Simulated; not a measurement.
B4H⁺. Total charge 1; singlet. Geometry r2SCAN-D4/def2-TZVP, basis def2-TZVP.

| atom | x (Å) | y (Å) | z (Å) |
| --- | --- | --- | --- |
| B1 | 0.589 | 0.443 | -1.049 |
| B2 | -0.145 | -0.110 | 0.248 |
| B3 | -0.270 | -1.135 | 1.466 |
| B4 | -1.308 | -0.052 | 1.340 |
| H5 | 1.134 | 0.853 | -2.006 |

```tsv
run	HOMO (eV)	LUMO (eV)
A	-12.78	-10.33
B	-12.81	-10.84
C	-12.91	-10.59
D	-13.65	-9.59
E	-13.57	-9.73
```

Another isomer (triplet) lies 0.41 eV lower at PBE0-D4/def2-TZVP; other spin states weren't run for this one.

Problem. The runs used B97M-V, PBE, PBE0, r2SCAN, r2SCAN0. Estimate which is which.

Solution. A B97M-V (0 % exact exchange); B PBE (0 % exact exchange); C r2SCAN (0 % exact exchange); D r2SCAN0 (25 % exact exchange); E PBE0 (25 % exact exchange). Exact exchange lowers occupied and raises empty levels; among semilocal functionals meta-GGAs tend to open the gap a little, and such runs are hard to tell apart. The gap grows from 1.97 eV (PBE) to 4.06 eV (r2SCAN0). The restricted singlet is unstable towards broken spin symmetry in Hartree–Fock (as tested in another run); at B97M-V/def2-TZVP, PBE-D4/def2-TZVP, r2SCAN-D4/def2-TZVP, r2SCAN0-D4/def2-TZVP and others this wasn't settled.

Timing: 5 timed runs behind this (inputs of 5 atoms) took 0.65 to 1.8 s of wall time each (median 1.1 s), on 4 threads of Arm Neoverse V1. For example: PBE-D4/def2-TZVP single point, 0.65 s; B97M-V/def2-TZVP single point, 1.8 s. Each time covers all that its run computed. The hosts were shared with other jobs. The program was a development build.
